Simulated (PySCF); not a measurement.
A PySCF script (with the pyscf-properties extension) for the NMR shieldings of `CSS/C=C/[SiH2]C#N`, C₄H₇NS₂Si, on a GFN2-xTB geometry:

```python
import basis_set_exchange as bse
import numpy as np
from pyscf import gto, dft
from pyscf.prop import nmr

atoms = """
C     3.181702   -1.037153    0.178131
S     2.911289    0.602564   -0.573178
S     1.600787    1.442181    0.739205
C     0.042928    0.927872    0.085825
C    -1.110448    1.130622    0.709612
Si   -2.768312    0.574379    0.027159
C    -2.938545   -1.225241    0.515438
N    -3.012908   -2.328900    0.813584
H     2.242360   -1.580479    0.218797
H     3.600650   -0.913560    1.171437
H     3.886184   -1.551129   -0.466566
H     0.122427    0.440918   -0.874220
H    -1.086084    1.629155    1.669902
H    -3.867320    1.302583    0.659600
H    -2.809122    0.594177   -1.436224
"""
names = dict.fromkeys(["C", "S", "Si", "N", "H"], "pcSseg-1")
basis = {el: gto.basis.parse(bse.get_basis(n, elements=[el], fmt="nwchem")) for el, n in names.items()}
mol = gto.M(atom=atoms, basis=basis, charge=0, verbose=0)
mf = dft.RKS(mol, xc="PBE0")
mf.grids.level = 2
mf.grids.alignment = dft.numint.BLKSIZE   # the property module wants whole blocks of grid points
mf.conv_tol = 1e-9
mf.kernel()

calc = nmr.RKS(mf)   # GIAO
C = mf.mo_coeff
Co = C[:, mf.mo_occ > 0]
resp = mf.gen_response(singlet=True, hermi=2)
def vind(x):   # induced exchange potential for any number of trial vectors
    d = np.einsum("pi,xij,qj->xpq", C, 2 * x.reshape(-1, C.shape[1], Co.shape[1]), Co, optimize=True)
    return np.einsum("xpq,pi,qj->xij", resp(d - d.transpose(0, 2, 1)), C, Co, optimize=True).ravel()
mo1, _ = nmr.rhf.solve_mo1(calc, with_cphf=vind)
sigma = calc.kernel(mo1)
for i, s in enumerate(sigma):   # ppm
    w = np.linalg.eigvalsh((s + s.T) / 2)
    print("%2d %-2s iso %8.1f  s11 %8.1f  s22 %8.1f  s33 %8.1f" % (i, mol.atom_pure_symbol(i), w.mean(), *w))
```

Q: What does it print?

A: 
```
 0 C  iso    157.2  s11    128.5  s22    157.0  s33    186.2
 1 S  iso    444.5  s11    293.8  s22    316.8  s33    722.9
 2 S  iso    351.2  s11    230.7  s22    314.1  s33    509.0
 3 C  iso     11.3  s11    -87.9  s22     29.3  s33     92.6
 4 C  iso     72.2  s11    -32.1  s22     74.7  s33    173.8
 5 Si iso    428.8  s11    391.6  s22    433.8  s33    461.1
 6 C  iso     63.3  s11    -53.1  s22    -45.5  s33    288.4
 7 N  iso    -95.1  s11   -297.2  s22   -279.3  s33    291.1
 8 H  iso     29.2  s11     24.0  s22     28.7  s33     34.8
 9 H  iso     29.1  s11     24.6  s22     27.1  s33     35.6
10 H  iso     29.7  s11     24.9  s22     26.1  s33     38.3
11 H  iso     24.8  s11     20.9  s22     23.0  s33     30.6
12 H  iso     25.9  s11     23.5  s22     24.3  s33     29.9
13 H  iso     27.1  s11     23.9  s22     25.1  s33     32.3
14 H  iso     27.1  s11     24.2  s22     25.7  s33     31.4
```

These numbers come from an equivalent density-fitted implementation of the same equations, which agrees with the script to about 0.01 ppm for H and up to a few tenths of a ppm for heavy atoms, so last digits may differ.

Q: Turn these shieldings into chemical shifts. Scale: ¹³C (σref 186.93), ²⁹Si (σref 349.16), ¹H (σref 31.72) vs TMS; ³³S (σref 503.73) vs CS2; ¹⁵N (σref 267.73) vs NH3 (reference shieldings calculated alike).

A: Averaging equivalent atoms: C 3: 175.6; C 6: 123.6; C 4: 114.8; C 0: 29.7; S 2: 152; S 1: 59; Si 5: -79.7; N 7: 362.8; H 11: 6.88; H 12: 5.80; H 13/14: 4.60; H 8/9/10: 2.37 ppm. Experimental scales use liquid or dissolved standards, which lie at an offset from isolated NH3 (liquid NH3: subtract about 20 ppm). Unscaled 15N shifts of sp2 nitrogen come out 20 to 40 ppm too high even then.

Size and cost of the density-fitted run: 192 basis functions, 82 s wall time on 1 thread of an Intel Xeon, shared host; peak memory 0.84 GiB.
